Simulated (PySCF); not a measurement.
Here is a job for PySCF.
```python
from pyscf import gto, scf, dft

mol = gto.M(
    atom='''
B    -0.47866862    1.30281147    0.98079808
F     0.04216591    2.31591246    0.28275797
O    -1.05009606    1.52850034    2.13280365
H    -0.99712684    2.47487608    2.41731578
C    -0.45215284   -0.26232289    0.33364565
C     0.88392893   -0.53648138   -0.35647513
C     0.94184495   -1.98733249   -0.95684519
C    -0.00419407   -2.13732548   -2.05341247
H    -0.60257259   -0.88689083    1.17932480
H    -1.25214392   -0.28717033   -0.36312763
H     1.01432807    0.17399018   -1.22487915
H     1.70586099   -0.42764131    0.35211354
H     1.86509221   -2.14346718   -1.31698097
H     0.71305563   -2.64440208   -0.11255890
H     0.12934843   -1.43588147   -2.83584605
H    -1.09859324   -2.07610672   -1.75732787
H     0.03300782   -3.14474778   -2.50588999
''',
    basis='sto-3g',
    verbose=4,
)

mf = dft.RKS(mol)
mf.xc = 'b3lyp'
mf.kernel()
g = mf.nuc_grad_method()
grad = g.kernel()
```

Q: Estimate the HOMO energy that B3LYP/STO-3G, gradient in PySCF returns for this input.

A: -5.25 eV

Q: Estimate the number of basis functions that B3LYP/STO-3G, gradient returns for this input.

A: 45

Q: Predict the dipole moment from B3LYP/STO-3G, gradient.

A: 1.68 D

Q: Give the Mulliken (on the basis functions themselves) charges in atom order at the level B3LYP/STO-3G, gradient.

A: B1 0.36, F2 -0.14, O3 -0.31, H4 0.22, C5 -0.25, C6 -0.12, C7 -0.16, C8 -0.22, H9 0.07, H10 0.07, H11 0.06, H12 0.06, H13 0.09, H14 0.07, H15 0.08, H16 0.06, H17 0.07
